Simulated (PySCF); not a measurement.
Computed with PBE-D3(BJ)/def2-TZVP // PBE-D3(BJ)/def2-SVP run with PySCF. Isolated molecules, 0 K electronic values unless said otherwise. Excitations are Tamm–Dancoff values on a coarser integration grid. The basis has no diffuse functions, so Rydberg states are missing or too high.

Reference species (SMILES): `N#Cc1c([SiH3])ccc2sccc12` (neutral, multiplicity 1).

- LUMO: -2.89 eV
- brightest of the four lowest singlets (TDA): 4.98 eV
- dipole moment: 4.29 D

After one change: the LUMO falls by 0.16 eV; the brightest of the four lowest singlets (TDA) drops by 0.79 eV; the dipole moment goes up by 0.69 D.

Q: Which change was made? The new species is one of these.
A. `N#Cc1c([SiH3])ccc2ccsc12`
B. `N#Cc1c([SiH3])sc2ccccc12`
C. `N#Cc1cc2ccc([SiH3])cc2s1`
D. `N#Cc1cc2c([SiH3])cccc2s1`

A: D, `N#Cc1cc2c([SiH3])cccc2s1`
